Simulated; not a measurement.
`CB[CH2][SbH2]` + `O=CO` → `CBOC=O` + `[CH3][SbH2]`  (ligand exchange at a B–C bond)

Program: an electronic-structure code. Geometries: PBE0-D4/def2-TZVP. ΔE: electronic, gas phase. CBS: MP2 limit from def2 TZ/QZ plus the TZ coupled-cluster correction, frozen cores. This one scheme is used for every species. DFT in def2-TZVPP. Elements past krypton have def2 core potentials. For Sb outer-core shells are correlated without core-valence functions, which leaves a few kJ/mol of doubt a bond. One conformer a species, not always the lowest.

`CB[CH2][SbH2]`:

Cartesian coordinates in Å:
```
C 0.074 -1.152 1.041
B 0.522 -0.520 -0.320
C 0.860 0.969 -0.486
Sb -1.141 1.645 -1.096
H -0.786 -1.819 0.934
H 0.896 -1.793 1.387
H -0.135 -0.429 1.834
H 0.622 -1.227 -1.289
H 1.073 1.548 0.414
H 1.510 1.263 -1.309
H -1.822 1.431 0.457
H -1.673 0.085 -1.568
```

`O=CO`:

Z-matrix (Å, degrees):
```
C
O 1 1.194
O 1 1.335 2 125.1
H 1 1.099 2 125.1 3 -180.0
H 3 0.969 1 107.3 2 0.0
```

`CBOC=O`:

Cartesian coordinates in Å:
```
C 1.398 -0.306 -0.919
B 0.390 0.056 0.203
O -0.951 -0.203 -0.012
C -1.927 0.249 0.809
O -1.864 1.226 1.483
H 1.938 0.599 -1.221
H 0.942 -0.754 -1.803
H 2.170 -0.980 -0.531
H 0.713 0.518 1.257
H -2.809 -0.404 0.735
```

`[CH3][SbH2]`:

Cartesian coordinates in Å:
```
C -0.117 -0.135 0.854
Sb -0.188 0.926 -1.028
H 0.464 0.453 1.565
H -1.133 -0.244 1.233
H 0.337 -1.117 0.733
H -0.785 -0.417 -1.905
H 1.422 0.534 -1.453
```

```
             level  ΔE (kJ/mol)
            PBE-D4        -60.3
         r2SCAN-D4        -69.1
           PBE0-D4        -64.5
           ωB97X-V        -77.0
            B2PLYP        -79.0
            r2SCAN        -70.4
CCSD(T)/def2-TZVPP        -72.5
    MP2/def2-QZVPP        -65.6
```

(1) What does CCSD(T)/CBS give? (An estimate is asked.)

Largest T1 diagnostic among the species: 0.016.

Results:

(1) The calculation gave: -70.3 kJ/mol. The listed levels differ from it by 10.0, 1.2, 5.8, -6.7, -8.7, -0.1, -2.2, 4.7 kJ/mol.

From PBE to PBE0 (25 % exact exchange), in def2-TZVPP and without D4, ΔE moves by −3.7 kJ/mol. The D4 term adds +8.4 kJ/mol with B3LYP and +4.6 kJ/mol with PBE0; it sums over pairs of atoms, weighted by their polarisabilities, and B3LYP, whose exchange is more repulsive, gets the larger term.

B3LYP here is the variant with VWN-RPA as its local correlation; programs differ in this.

CCSD(T)/CBS has its own doubt, a few kJ/mol and more with outer-core shells, so smaller differences from it don't rank the levels.

Wall times of runs on species here (5 to 12 atoms): PBE-D4/def2-TZVPP single point (4 runs), 1.3 to 2.1 s each on 2 to 4 threads; r2SCAN-D4/def2-TZVPP single point (4 runs), 2 to 3.6 s each on 2 to 4 threads; wB97X-V/def2-TZVPP single point (4 runs), 3.2 to 6.5 s each on 2 to 4 threads; PBE0-D4/def2-TZVP relaxation (4 runs), 7 to 46 s each on 2 to 4 threads; PBE0-D4/def2-TZVP vibrational analysis (3 runs), 37 s to 1.9 min each on 2 threads; CCSD(T)/def2-QZVPP single point, 8 min on 2 threads. They ran on AMD EPYC or Intel Xeon Platinum 8488C (where recorded). Some hosts were shared with other jobs. The program was a development build.
